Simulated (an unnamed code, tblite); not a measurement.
Cost and result up the ladder for Ru(C5H4COMe)2 (C₁₄H₁₄O₂Ru) (31 atoms). Total charge 0; singlet. Geometry: PBE-D4/def2-SVP.

```xyz
31

Ru   -0.003   -0.010    0.016
C     2.148   -0.239   -0.024
C     3.028    0.903    0.352
C     3.379    1.045    1.823
O     3.441    1.686   -0.496
C     1.628   -0.449   -1.359
C     0.746   -1.579   -1.317
C     0.709   -2.078    0.037
C     1.570   -1.254    0.841
H     3.968    1.968    1.972
H     2.461    1.077    2.445
H     3.973    0.172    2.165
H     1.886    0.164   -2.230
H     0.184   -1.986   -2.168
H     0.136   -2.946    0.388
H     1.775   -1.389    1.910
C    -2.020    0.570   -0.516
C    -2.723   -0.116   -1.636
C    -3.507   -1.371   -1.290
O    -2.664    0.321   -2.780
C    -1.140    1.707   -0.694
C    -0.571    2.029    0.582
C    -1.086    1.100    1.559
C    -1.979    0.194    0.887
H    -3.913   -1.816   -2.216
H    -2.861   -2.106   -0.768
H    -4.344   -1.127   -0.602
H    -0.965    2.213   -1.650
H     0.146    2.836    0.779
H    -0.851    1.095    2.630
H    -2.549   -0.615    1.359
```

The unnamed code on 2 threads of AMD EPYC 7R13 on a shared host and a share (18 GiB) of an NVIDIA H100 80GB HBM3. Times are rough, summed over both states, and most runs start from the orbitals of an earlier one. B2PLYP/def2-TZVP serves as the yardstick here, not as an exact answer. The other state is a doublet.

In the def2 sets Ru takes a core potential; there is no spin–orbit coupling. The xTB rows come from tblite. Correlated methods freeze 16 core orbitals; core or outer-core shells of Ru are correlated, in sets that lack core-valence functions. Single mean-field runs in def2-TZVP are fitted with def2-universal-jkfit.

Correlated methods converge slowly with the basis.

Raw xTB energies of ions are shifted by several eV.

```csv
level,functions,vertical IE (eV),difference from B2PLYP/def2-TZVP (eV),remarks
GFN2-xTB,87,12.11,4.19,–
PBE0-D4/def2-TZVP,620,7.79,-0.13,–
BLYP-D4/def2-TZVP,620,7.42,-0.50,–
PBE-D4/def2-TZVP (with forces),620,7.48,-0.44,–
GFN1-xTB,101,13.30,5.38,–
HF/def2-TZVP,620,6.34,-1.58,–
r2SCAN-D4/def2-TZVP (with forces),620,7.58,-0.34,–
B2PLYP/def2-TZVP,620,7.92,0.00,test for broken spin undecided (singlet)
```

**Question.** Estimate how long each takes.

**Answer.** BLYP-D4/def2-TZVP 11 s; PBE-D4/def2-TZVP (with forces) 12 s; HF/def2-TZVP 13 s; r2SCAN-D4/def2-TZVP (with forces) 16 s; PBE0-D4/def2-TZVP 18 s; B2PLYP/def2-TZVP 40 s. On shared hardware such times vary by a factor of up to 3.
